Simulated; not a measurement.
CH8BGaSi (`[SiH3]B[CH2][GaH2]`). Charge 0, multiplicity 1.

```xyz
12

Si   -0.609    1.600    0.817
B     0.319    0.610   -0.678
C    -0.231   -0.679   -1.219
Ga    0.751   -1.724    0.228
H     0.321    2.185    1.823
H    -1.421    2.720    0.257
H    -1.556    0.708    1.557
H     1.380    1.012   -1.077
H    -1.267   -0.973   -1.031
H     0.139   -1.109   -2.153
H     0.541   -3.271    0.129
H     1.634   -1.078    1.346
```

(1) List the harmonic frequencies (cm⁻¹, unscaled) at PBE0-D4/def2-TZVP. (An estimate is asked.)

(2) Is this a minimum?

(3) Give the ideal-gas thermochemistry at 298.15 K and 1 bar (rigid rotor, harmonic oscillator; point group C1, symmetry number 1).

Results:

(1) Computed: 36, 85, 114, 177, 207, 407, 451, 480, 533, 579, 609, 737, 747, 829, 892, 925, 929, 936, 949, 1071, 1207, 1443, 1983, 1992, 2167, 2192, 2209, 2569, 3069, 3132.

(2) Yes, all 30 modes are real.

(3) Zero-point energy 201.3 kJ/mol; H(298) − E = 225.3 kJ/mol; entropy 377.3 J/(mol·K), of which translation 169.4, rotation 114.7, vibration 93.1; G(298) − E = 112.9 kJ/mol. Modes under 100 cm⁻¹ are hindered rotations or soft bends, so the harmonic entropy is rough.

Wall times of runs on this molecule (12 atoms): PBE0-D4/def2-TZVP vibrational analysis, 93 s; PBE0-D4/def2-TZVP relaxation, 1.7 min. They ran on 4 threads of Intel Xeon 6975P-C. The hosts were shared with other jobs. The program was a development build.
